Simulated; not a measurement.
Values are calculated unless marked as measured or tabulated.
Q: These are the eigenvalues of the occupied orbitals of an atom or ion with whole-number occupations (eV). Code: a radial shooting solver on a logarithmic mesh with Libxc functionals. Model: Dirac Kohn-Sham, LDA (Slater exchange, Perdew-Wang correlation), spin-unpolarised, spherical densities, finite nucleus; Fermi nuclear charge, rms radius of each element as measured or else 0.836 A^(1/3) + 0.57 fm.

1s1/2: -103859.7
2s1/2: -19101.44
2p1/2: -18412.90
2p3/2: -15341.12
3s1/2: -4765.030
3p1/2: -4448.384
3p3/2: -3749.311
3d3/2: -3232.163
3d5/2: -3087.048
4s1/2: -1195.845
4p1/2: -1054.621
4p3/2: -876.3753
4d3/2: -647.0347
4d5/2: -613.9070
4f5/2: -313.3663
4f7/2: -305.1269
5s1/2: -278.1155
5p1/2: -225.3084
5p3/2: -185.8428
5d3/2: -108.8474
5d5/2: -103.2172
6s1/2: -69.7564
6p1/2: -54.8440
6p3/2: -48.0760

Which element is it, and in what charge state? The configuration may be excited. Open shells, if any, fill j = l - 1/2 first.

A: Z = 88, radium, charge +4: Ra4+ in [Hg] 6p4. The list shows which subshells hold electrons but not how many an open one holds; the 1s level, -3816.8 hartree, gives Z - s = 87.4 by -(Z - s)^2/2, which with screening and relativity narrows Z to a few neighbours, and the depths of the outer levels then fix element, charge and occupations together.

The calculation behind this took 0.22 s of wall time on one thread (processor not recorded).
